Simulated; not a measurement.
Results of a calculation; reference values are marked as such.
All-electron atom: Lr XXXIX in [Kr] 4d10 4f14 5s2 5p3.

Code: a radial shooting solver on a logarithmic mesh with Libxc functionals. Model: scalar-relativistic Kohn-Sham, PBE, spin-polarised, spherical densities, finite nucleus; open shells are filled with parallel spins first (spin-orbit coupling, left out, can overturn this in heavy ions); Fermi nuclear charge, rms radius 5.95 fm (estimated from 0.836 A^(1/3) + 0.57 fm).

Energy parts (eV):
total: -1000825.14
kinetic: 1248558.66
electron-nucleus: -2510760.11
Hartree: 275759.02
exchange-correlation: -14382.71

Orbitals (lengths in bohr, moments of r in powers of bohr; r(max) is where P^2 peaks):
orbital,occ.,eigenvalue (eV),<r^4>,<1/r>,r(max)
1s up,1,-155060.0,1.044e-07,153.0,0.006493
1s down,1,-155058.6,1.044e-07,153.0,0.006493
2s up,1,-31387.22,0.00001343,36.15,0.04015
2s down,1,-31386.45,0.00001343,36.15,0.04015
2p up,3,-25133.97,0.00001401,28.00,0.03565
2p down,3,-25132.86,0.00001401,28.00,0.03566
3s up,1,-9136.400,0.0004700,13.16,0.1146
3s down,1,-9135.503,0.0004700,13.16,0.1146
3p up,3,-7440.699,0.0006195,10.92,0.1204
3p down,3,-7439.747,0.0006194,10.92,0.1204
3d up,5,-6226.112,0.0004858,9.977,0.09901
3d down,5,-6225.188,0.0004858,9.977,0.09902
4s up,1,-3359.319,0.008706,5.824,0.2530
4s down,1,-3357.795,0.008693,5.824,0.2531
4p up,3,-2800.900,0.01270,4.960,0.2756
4p down,3,-2799.230,0.01265,4.962,0.2756
4d up,5,-2333.618,0.01495,4.489,0.2770
4d down,5,-2331.731,0.01486,4.493,0.2770
4f up,7,-1876.945,0.01345,4.170,0.2339
4f down,7,-1875.088,0.01332,4.175,0.2338
5s up,1,-1631.813,0.1035,2.931,0.4950
5s down,1,-1623.250,0.1032,2.939,0.4939
5p up,3,-1422.782,0.1498,2.577,0.5444
5p down,0,-1413.624,0.1501,2.579,0.5437

The highest occupied level is 5p up at -1422.8 eV. The electron density at the nucleus is 1.782e+07 e/bohr^3 (large components only). For comparison, the ionisation energy in NIST's Atomic Spectra Database is 1410 eV (theoretical). In exact Kohn-Sham theory the highest level is minus the ionisation energy, but local and semilocal functionals leave it too shallow, through self-interaction and a potential that decays too fast; potentials with the right tail come closer. Spin moment in Bohr magnetons: 3. The density falls to 0.001 e/bohr^3 at r = 1.22 bohr. Summed over all electrons, <r^2> = 4.873 bohr^2, which gives a Langevin (diamagnetic) susceptibility term of -3.86 x 10^-6 cm^3/mol. The spin density at the nucleus is -218.9 e/bohr^3 (1s -102.2, 2s 37.7, 3s 40.1, 4s 7.1, 5s -201.7).

Cost: the run behind this took 0.27 s of wall time on one thread (processor not recorded).
